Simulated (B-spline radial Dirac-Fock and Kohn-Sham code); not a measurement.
# Rn³⁺: non-radiative channels of the 4s vacancy

System: radon as Rn³⁺, [Xe] 4f14 5d10 6s2 6p3.

Input of the calculation (task.json; shells as n, l, electrons):

```json
{"items": [{
  "Z": 86,
  "q": 3,
  "cfg": [[1, 0, 2], [2, 0, 2], [2, 1, 6], [3, 0, 2], [3, 1, 6], [3, 2, 10], [4, 0, 2], [4, 1, 6], [4, 2, 10], [4, 3, 14], [5, 0, 2], [5, 1, 6], [5, 2, 10], [6, 0, 2], [6, 1, 3]],
  "A": 222,
  "rrms": 5.6915,
  "do": ["binding", "quiet", "decay"],
  "holes": ["K", "L1", "L2", "L3", "M1", "M2", "M3", "M4", "M5", "N1", "N2", "N3", "N4", "N5", "N6", "N7"]
}]}
```

Launch: `python xray_run.py task.json out`

The computed values come from an atomic code on a B-spline grid: independent-particle rates on relativistic LDA orbitals of the hole state (multipoles up to L = 3, Coulomb Auger matrix elements, transition energies from Dirac-Fock). Kinetic energies are configuration averages from the vacuum level; the two-hole energies are estimated from single-hole states.

```tsv
transition	kinetic energy (eV)	width (meV)	share (%)
N1-N3N7	2.62	427	3.2
N1-N3O1	20.47	838	6.2
N1-N2O4	35.16	1170	8.7
N1-N2O5	39.79	1860	13.8
N1-N3O2	–	1000	7.4
N1-N3O3	109.8	1010	7.5
N1-N3O4	192.2	868	6.5
N1-N3O5	197.2	1080	8.1
N1-N4O1	252.8	310	2.3
N1-N5O1	282.1	435	3.2
N1-N6N7	568.9	310	2.3
N1-N7N7	576.6	265	2.0
N1-N6O1	588.0	359	2.7
N1-N7O1	594.8	467	3.5
N1-N6O3	677.0	199	1.5
N1-N7O3	683.9	213	1.6
```

A dash stands for an energy that rests on an unreliable hole state.

Coster-Kronig rates are the weakest part of this model and often come out 1.5 to 2.5 times too large. The listed channels hold 81 % of the non-radiative rate. Summed by principal shells, of 13.4 eV in all: NNO 79.4 %, NNN 11.7 %, NNP 6.6 %, NOO 2.0 %, NOP 0.3 %.
